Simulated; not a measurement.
Species: Au3+. Configuration: [Xe] 4f14 5d8. Method: non-relativistic Kohn-Sham, r2SCAN, spin-polarised, spherical densities, point nucleus; open shells are filled with parallel spins first (spin-orbit coupling, left out, can overturn this in heavy ions); meta-GGA in the generalised Kohn-Sham scheme; relativity is left out, which matters for an element this heavy; computed with a radial shooting solver on a logarithmic mesh with Libxc functionals.

Radial electron density D(r) = 4 pi r^2 rho(r):

```
   r/bohr * D(r) (the largest magnitude, 142, reaches the edge; | marks zero)
 0.001118 | *
 0.001281 | *
 0.001479 |  *
 0.001708 |   *
 0.001957 |    *
 0.002261 |     *
 0.002611 |       *
 0.003015 |         *
 0.003454 |           *
 0.003989 |              *
 0.004607 |                 *
 0.005278 |                    *
 0.006096 |                       *
  0.00704 |                           *
 0.008066 |                               *
 0.009315 |                                  *
  0.01076 |                                    *
  0.01232 |                                      *
  0.01423 |                                      *
  0.01644 |                                      *
  0.01883 |                                     *
  0.02175 |                                    *
  0.02512 |                                   *
  0.02878 |                                    *
  0.03324 |                                       *
  0.03838 |                                           *
  0.04397 |                                                *
  0.05079 |                                                    *
  0.05865 |                                                      *
  0.06774 |                                                     *
   0.0776 |                                                 *
  0.08962 |                                             *
   0.1035 |                                            *
   0.1186 |                                              *
   0.1369 |                                                 *
   0.1582 |                                                  *
   0.1812 |                                              *
   0.2093 |                                      *
   0.2417 |                               *
   0.2769 |                            *
   0.3198 |                              *
   0.3693 |                                 *
   0.4231 |                                *
   0.4886 |                           *
   0.5643 |                   *
   0.6465 |            *
   0.7467 |         *
   0.8623 |       *
   0.9879 |       *
    1.141 |      *
    1.318 |    *
    1.522 |  *
    1.743 | *
    2.013 |*
    2.325 |*
    2.664 *
    3.077 *
    3.553 *
    4.071 *
    4.701 *
```

D(r) has 4 maxima, at r = 0.0142, 0.0591, 0.152, 0.387 bohr, and minima at 0.0249, 0.101, 0.277 bohr, inside which lie 1.94, 11.43, 30.44 electrons.

Time and hardware: the run behind this took 0.2 s of wall time on one thread (processor not recorded).
